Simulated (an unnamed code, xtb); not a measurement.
One start relaxed at several levels (xtb for GFN2-xTB, else the unnamed code in def2-TZVPD; the unnamed code runs restricted): [SiH2F3]−, start shape: trigonal bipyramidal, trans F/F.

```xyz
6

Si     0.0024    -0.0337     0.0309
F      0.5505     1.1282     1.2539
F     -0.5457    -1.1956    -1.1920
F     -0.0912     1.2713    -1.1669
H     -1.1910    -0.3615     0.8772
H      1.2749    -0.8089     0.1970
```
Charge -1, spin multiplicity 1.

Bonds are judged by distance (1.2 times the sum of covalent radii, 1.32 for bridging hydrogen, 1.5 where pieces are held stiffly; atoms across a flat four-ring of two O, N, S or halogen bridges, and doubly bridged s-block atoms, are not joined).

```json
[
 {"level": "GFN2-xTB", "first stationary point": "minimum", "lowering from it (kcal/mol)": "0.0", "final structure": "same bonds, trigonal bipyramidal, trans F/F", "point group": "C2v", "F–Si bonds (Å)": "1.631 to 1.718", "Si–H bonds (Å)": "1.470", "lowest mode (cm⁻¹)": "210", "rough cost (core-s, shared machine)": "-"},
 {"level": "PBE0-D3(BJ)", "first stationary point": "minimum", "lowering from it (kcal/mol)": "0.0", "final structure": "same bonds, trigonal bipyramidal, trans F/F", "point group": "C2v", "F–Si bonds (Å)": "?", "Si–H bonds (Å)": "?", "lowest mode (cm⁻¹)": "?", "rough cost (core-s, shared machine)": "90"}
]
```

Task: Estimate the withheld PBE0-D3(BJ) entries.

Result: 
- PBE0-D3(BJ), F–Si bonds (Å): 1.640 to 1.710
- PBE0-D3(BJ), Si–H bonds (Å): 1.504
- PBE0-D3(BJ), lowest mode (cm⁻¹): 254
